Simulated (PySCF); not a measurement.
3-chloropyridine, C5H4ClN.
Atom-mapped SMILES: `[Cl:1][c:2]1[cH:3][cH:4][cH:5][n:6][cH:7]1` (hydrogens: H8 on C3; H9 on C4; H10 on C5; H11 on C7)

The same species was optimised twice, with GFN2-xTB and with PBE0-D3(BJ)/def2-SVP (PySCF), and the same property calculations (PySCF, gas phase) were run on both structures.

```
   coordinate  GFN2-xTB  PBE0-D3(BJ)/def2-SVP  change
    C5–N6 (Å)     1.322                 1.330  +0.008
    N6–C7 (Å)     1.318                 1.327  +0.009
    C2–C7 (Å)     1.390                 1.398  +0.008
    C4–C5 (Å)     1.387                 1.395  +0.008
    C3–C4 (Å)     1.385                 1.392  +0.007
    C2–C3 (Å)     1.388                 1.392  +0.004
   Cl1–C2 (Å)     1.726                 1.727  +0.001
Cl1–C2–C7 (°)     120.5                 119.9    -0.6
Cl1–C2–C3 (°)     120.4                 120.8    +0.4
 C5–N6–C7 (°)     118.8                 118.5    -0.3
 C3–C4–C5 (°)     118.5                 118.7    +0.2
 C2–C3–C4 (°)     118.1                 117.9    -0.2
 C3–C2–C7 (°)     119.1                 119.3    +0.2
 C2–C7–N6 (°)     122.4                 122.5    +0.1
 C4–C5–N6 (°)     123.2                 123.2     0.0
```

Rotational constants: A = 5938, B = 1613, C = 1269 MHz (GFN2-xTB) against A = 5871, B = 1604, C = 1260 MHz (PBE0-D3(BJ)/def2-SVP). Point groups within 0.08 Å: Cs and Cs.

On the GFN2-xTB structure: HOMO (eV) -7.61 [PBE0/pcSseg-1]; LUMO (eV) -1.15 [PBE0/pcSseg-1]; dipole (D) 2.06 [PBE0/pcSseg-1]; GIAO shielding of Cl1 (ppm) 736.9 [PBE0/pcSseg-1]; GIAO shielding of C2 (ppm) 43.5 [PBE0/pcSseg-1]; GIAO shielding of C3 (ppm) 44.6 [PBE0/pcSseg-1]; GIAO shielding of C4 (ppm) 57.8 [PBE0/pcSseg-1]; GIAO shielding of C5 (ppm) 33.8 [PBE0/pcSseg-1]; GIAO shielding of N6 (ppm) -97.7 [PBE0/pcSseg-1]; GIAO shielding of C7 (ppm) 31.5 [PBE0/pcSseg-1].

**Question.** What do these properties become on the PBE0-D3(BJ)/def2-SVP structure?

**Answer.** 
| property | level | on GFN2-xTB | on PBE0-D3(BJ)/def2-SVP | change |
| --- | --- | --- | --- | --- |
| HOMO (eV) | PBE0/pcSseg-1 | -7.61 | -7.59 | +0.02 |
| LUMO (eV) | PBE0/pcSseg-1 | -1.15 | -1.20 | -0.05 |
| dipole (D) | PBE0/pcSseg-1 | 2.06 | 2.08 | +0.02 |
| energy, GFN2-xTB geometry as zero (kcal/mol) | PBE0/pcSseg-1 | 0.0 | -0.2 | -0.2 |
| GIAO shielding of Cl1 (ppm) | PBE0/pcSseg-1 | 736.9 | 733.2 | -3.7 |
| GIAO shielding of C2 (ppm) | PBE0/pcSseg-1 | 43.5 | 41.6 | -1.9 |
| GIAO shielding of C3 (ppm) | PBE0/pcSseg-1 | 44.6 | 43.1 | -1.5 |
| GIAO shielding of C4 (ppm) | PBE0/pcSseg-1 | 57.8 | 55.5 | -2.3 |
| GIAO shielding of C5 (ppm) | PBE0/pcSseg-1 | 33.8 | 31.5 | -2.3 |
| GIAO shielding of N6 (ppm) | PBE0/pcSseg-1 | -97.7 | -101.9 | -4.2 |
| GIAO shielding of C7 (ppm) | PBE0/pcSseg-1 | 31.5 | 28.9 | -2.6 |

The heavy atoms differ by 0.008 Å rms after alignment. Among bonds between heavy atoms C2–C7, C4–C5, C5–N6 and N6–C7 change most and about equally (+0.008 to +0.009 Å). Changes are differences of the printed values. Neither structure is proved a minimum here.

Wall time of the runs with 11 atoms in the input: PBE0/pcSseg-1 NMR shielding (2 runs), 12 to 16 s each; PBE0-D3(BJ)/def2-SVP geometry optimisation, 26 s. They ran on one thread (processor not recorded). Each time covers all that its run computed.
